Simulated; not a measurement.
Reactions of CH7GeNSi, SMILES `[SiH3][GeH]1[CH2][NH]1`.

Computed with an electronic-structure code on PBE0-D4/def2-TZVP structures; ΔE is electronic, products minus reactants. CCSD(T)/CBS adds triple-zeta CCSD(T) − MP2 to the extrapolated MP2 energy (def2 sets, frozen cores). This one scheme is used for every species, atoms too. DFT in def2-TZVPP. B3LYP here is the variant with VWN-RPA as its local correlation; programs differ in this. No spin–orbit coupling; open shells (•) take unrestricted orbitals. Spin–orbit coupling would lower the free atoms: a little for C, Si; clearly for Ge. Elements past krypton have def2 core potentials. Bonds to Br, Ga, Ge, In are less sure, by a few kJ/mol each and by 10 to 20 or more in all where they break to atoms, as the def2 sets lack core-valence functions. Scalar relativity is left out up to krypton. One conformer a species, not always the lowest.

| reaction | ωB97X-V (eV) | PBE0-D4 (eV) | HF/CBS(def2) (eV) | B3LYP-D4 (eV) | CCSD(T)/CBS(def2) (eV) |
| --- | --- | --- | --- | --- | --- |
| `[SiH3][GeH]1[CH2][NH]1` + H–F → `[F][GeH]1[CH2][NH]1` + SiH₄ | -0.33 | -0.09 | -0.63 | -0.24 | -0.12 |
| `[SiH3][GeH]1[CH2][NH]1` → `[GeH3][SiH]1CN1` | -0.45 | -0.43 | -0.53 | -0.41 | -0.32 |
| `[SiH3][GeH]1[CH2][NH]1` + H₂S → `[SH][GeH]1[CH2][NH]1` + SiH₄ | -0.22 | -0.15 | -0.37 | -0.19 | -0.16 |
| `[SiH3][GeH]1[CH2][NH]1` + `C[O][Al]([OH])[OH]` → `C[O][Al]([OH])[O][SiH3]` + `[CH2]1[NH][GeH2]1` | -0.85 | -0.68 | -1.22 | -0.82 | -0.81 |
| `[SiH3][GeH]1[CH2][NH]1` → C• + Ge• + 7 H• + N• + Si• | 35.98 | 35.61 | 24.85 | 35.68 | 35.87 |
| `[SiH3][GeH]1[CH2][NH]1` + `[OH][In]([SH])[O][SiH3]` → `[SiH3][O][In]([SH])[O][SiH3]` + `[CH2]1[NH][GeH2]1` | -0.77 | -0.59 | -1.13 | -0.73 | -0.74 |
| `[SiH3][GeH]1[CH2][NH]1` → `[CH2]1[NH][GeH2]1` + `[SiH2]` | 2.82 | 2.92 | 2.42 | 2.71 | 2.75 |
| `[SiH3][GeH]1[CH2][NH]1` + `C[O][In]([OH])[OH]` → `C[O][In]([OH])[O][SiH3]` + `[CH2]1[NH][GeH2]1` | -0.78 | -0.61 | -1.10 | -0.73 | -0.76 |
| `[SiH3][GeH]1[CH2][NH]1` + `[OH][Ga]([Br])[Br]` → `[SiH3][O][Ga]([Br])[Br]` + `[CH2]1[NH][GeH2]1` | -0.73 | -0.57 | -1.08 | -0.71 | -0.71 |
| `[SiH3][GeH]1[CH2][NH]1` + `NCF` → `FCN[SiH3]` + `[CH2]1[NH][GeH2]1` | -0.14 | 0.00 | -0.32 | -0.10 | -0.10 |

Largest T1 diagnostic: 0.017, for `C[O][In]([OH])[OH]`.

Wall-clock times of runs on species here (2 to 13 atoms): PBE0-D4/def2-TZVPP single point (19 runs), 0.15 to 12 s each on 2 to 4 threads, plus one NVIDIA H100 GPU for 2 of the runs; wB97X-V/def2-TZVPP single point (19 runs), 0.4 to 27 s each on 2 to 4 threads, plus one NVIDIA H100 GPU for 2 of the runs; CCSD(T)/def2-TZVPP single point (19 runs), 0.25 s to 3.4 min each on 2 to 4 threads, plus one NVIDIA H100 GPU for 5 of the runs; PBE0-D4/def2-TZVP vibrational analysis (13 runs), 0.9 s to 2.6 min each on 2 to 4 threads, plus one NVIDIA H100 GPU for 2 of the runs. They ran on various AMD EPYC, Arm Neoverse and Intel Xeon processors (where recorded). Some hosts and some GPUs were shared with other jobs. The program was a development build.
